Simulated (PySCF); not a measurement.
**Spin states and ions at one geometry of [Hg(C2H2)2]2+**

PySCF 2.14.0, RKS r2SCAN, Hg def2-SVP with ECP60, C def2-SVP, H def2-SVP; non-relativistic Hamiltonian with scalar-relativistic core potentials where named; density fitting; no spin-orbit coupling; singlets restricted, open shells unrestricted. The geometry is relaxed for charge +2, singlet, vacuum:

```xyz
9

Hg    0.0000    0.0000    0.0000
C     0.4380    0.4380    2.2487
C    -0.4380   -0.4380    2.2487
H     1.2023    1.2023    2.4288
H    -1.2023   -1.2023    2.4288
C     0.4380   -0.4380   -2.2487
C    -0.4380    0.4380   -2.2487
H     1.2023   -1.2023   -2.4288
H    -1.2023    1.2023   -2.4288
```

Energies count from the relaxed state; an electron taken off or put on is at rest in vacuum. Charges and spins are Mulliken's.

Q: Order these states by energy, lowest first.
A. charge +3, doublet, vacuum
B. charge +2, singlet, vacuum
C. charge +1, doublet, vacuum
D. charge +2, triplet, vacuum

A: C (-11.10 eV), B (0.00 eV), D (4.95 eV), A (22.05 eV).

Q: How do charge and spin on the first atom follow?

A: 
| state | spin squared | charge on Hg1 (e) | spin on Hg1 (e) | dipole about the centre of mass (D) |
| --- | --- | --- | --- | --- |
| charge +2, singlet, vacuum | 0.00 | 0.83 | 0.00 | 0.00 |
| charge +2, triplet, vacuum | 2.01 | 0.60 | 0.41 | 3.40 |
| charge +3, doublet, vacuum | 0.75 | 0.92 | 0.01 | 5.09 |
| charge +1, doublet, vacuum | 0.75 | 0.33 | 0.63 | 0.00 |

With an electron taken off (doublet) the charges change, summed by element, by Hg +0.09 e, C +0.67 e, H +0.25 e. The vertical ionisation energy is 22.05 eV, against −ε(HOMO) = 18.83 eV of the relaxed state. The level lies 3.2 eV too high, as is usual for semilocal functionals and global hybrids, which keep a self-interaction error.

With an electron put on (doublet) the charges change, summed by element, by Hg -0.51 e, C -0.23 e, H -0.26 e. The vertical electron affinity is 11.10 eV, against −ε(LUMO) = 13.91 eV of the relaxed state.

Open shells may have lower solutions than those found. Hard to converge, so the more doubtful: charge +2, triplet, vacuum; charge +3, doublet, vacuum.

No frequency check is given that shows the relaxed geometry to be a minimum.

Run times: 5 timed runs behind this (inputs of 9 atoms) took 4.9 s to 2.1 min of wall time each (median 29 s), on 2 threads of Arm Neoverse V2. The hosts were shared with other jobs, which can slow a run.
